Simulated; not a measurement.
Results of a calculation; reference values are marked as such.
Ionisation ladder of fermium, from Fm60+ to Fm71+. Each ion is in the ground configuration listed by NIST, and IE = E(next ion) - E(this ion). Code: a radial shooting solver on a logarithmic mesh with Libxc functionals. Model: scalar-relativistic Kohn-Sham, PBE, spin-polarised, spherical densities, point nucleus; open shells are filled with parallel spins first (spin-orbit coupling, left out, can overturn this in heavy ions).

species	configuration	E (hartree)	IE, Delta-SCF (eV)	-e(HOMO) (eV)	HOMO	<r> HOMO (bohr)	IE, NIST (eV)	kind	error (eV)
Fm60+	[Kr] 4d4	-31840.1317	3947.6	3909.0	4d up	0.273	3986	theory	-38.4
Fm61+	[Kr] 4d3	-31695.0598	4031.0	3992.2	4d up	0.272	4070	theory	-39.0
Fm62+	[Kr] 4d2	-31546.9224	4114.7	4075.8	4d up	0.271	4160	theory	-45.3
Fm63+	[Kr] 4d1	-31395.7107	4198.5	4159.5	4d up	0.269	4245	theory	-46.5
Fm64+	[Kr]	-31241.4197	4712.8	4675.7	4p	0.271	4586	theory	+126.8
Fm65+	[Ar] 3d10 4s2 4p5	-31068.2287	4794.7	4757.9	4p down	0.270	4670	theory	+124.7
Fm66+	[Ar] 3d10 4s2 4p4	-30892.0254	4875.8	4839.4	4p down	0.269	4760	theory	+115.8
Fm67+	[Ar] 3d10 4s2 4p3	-30712.8442	4980.4	4942.5	4p up	0.268	4840	theory	+140.4
Fm68+	[Ar] 3d10 4s2 4p2	-30529.8161	5063.8	5026.1	4p up	0.267	5420	theory	-356.2
Fm69+	[Ar] 3d10 4s2 4p1	-30343.7244	5146.2	5109.0	4p up	0.266	5510	theory	-363.8
Fm70+	[Ar] 3d10 4s2	-30154.6053	5801.9	5762.0	4s	0.251	5760	theory	+41.9
Fm71+	[Ar] 3d10 4s1	-29941.3905	5898.4	5858.2	4s up	0.250	5860	theory	+38.4

Reference values: NIST Atomic Spectra Database (exp. = measured, semi-emp. = semi-empirical, theory = theoretical value adopted there). The ionisation energy per charge of the ion left behind rises most, in proportion, at Fm70+ ([Ar] 3d10 4s2), from 73.517 to 81.716 eV. Open shells are spherical and high-spin; term and fine-structure splittings are not resolved. Spin-orbit splitting is averaged out at the scalar-relativistic level.

Timing: 13 timed runs behind this needed 0.15 to 3.2 s of wall time each (median 0.19 s), on one thread (processor not recorded).
